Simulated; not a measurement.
Species: the radium ion Ra81+. Configuration: [He] 2s2 2p3. Calculated with a radial shooting solver on a logarithmic mesh with Libxc functionals: scalar-relativistic Kohn-Sham, PBE, spin-unpolarised, spherical densities, point nucleus.

Unscreened Slater integrals over Kohn-Sham orbitals (hartree).

\begin{tabular}{lr}
integral & value \\ \hline
F0(2p,2p) & 16.711 \\
F2(2p,2p) & 7.8898 \\
F0(2p,2s) & 15.764 \\
G1(2p,2s) & 9.1035 \\
F0(2p,1s) & 22.813 \\
G1(2p,1s) & 4.4092 \\
F0(2s,2s) & 15.195 \\
F0(2s,1s) & 21.696 \\
G0(2s,1s) & 2.3524 \\
F0(1s,1s) & 65.991 \\
\end{tabular}

Derived for the open shells (J is the average intra-shell exchange parameter used in DFT+U). 2p: J = F2/5 = 1.578 hartree.

The run behind this took 0.05 s of wall time on one thread (processor not recorded).
